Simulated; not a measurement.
Input (PBE0/def2-SVP):

Input:
```yaml
crystal:
  periodic: [false, false, false]
  atoms:
    - {symbol: In, position_ang: [0.67351090, 0.03819851, -0.08033283]}
    - {symbol: Cl, position_ang: [-1.21404545, 1.40627265, -1.23000735]}
    - {symbol: Cl, position_ang: [-0.72725068, -1.51637424, 1.46155493]}
basis:
  gaussian:
    orbitals: def2-SVP
hamiltonian:
  xc: {name: PBE0}
total_charge: -1
```

Output:

```
WARN dft: RAYON_NUM_THREADS=1 ignored (pool sized by the plan → 1); use --threads N
Functional definition: PBE0
integrals: 0.02 GiB planned
655 factors; integrals over basis functions are off by at most 2.4e-4 eV
mean field: 0.20 GiB planned
mean field evaluation 1: about -30207.9915 eV, gradient 7.4e0 eV
mean field evaluation 2: about -30208.0494 eV, gradient 5.7e0 eV
mean field evaluation 4: about -30208.1334 eV, gradient 7.8e-1 eV
mean field evaluation 8: about -30208.1615 eV, gradient 9.7e-3 eV
mean field evaluation 16: about -30208.1615 eV, gradient 1.1e-5 eV
mean field -30208.16154666 eV, -1110.1294610125 hartree, gradient 1.1e-5 eV, S^2 0.000000; 0 other end points of the search recorded, 0 dependent functions left out
reference -30208.16157308 eV, -1110.1294619832 hartree; 28, 28 occupied and 34, 34 virtual orbitals, 655 factors
Total energy: -30208.16157308 eV, -1110.1294619832 hartree
```
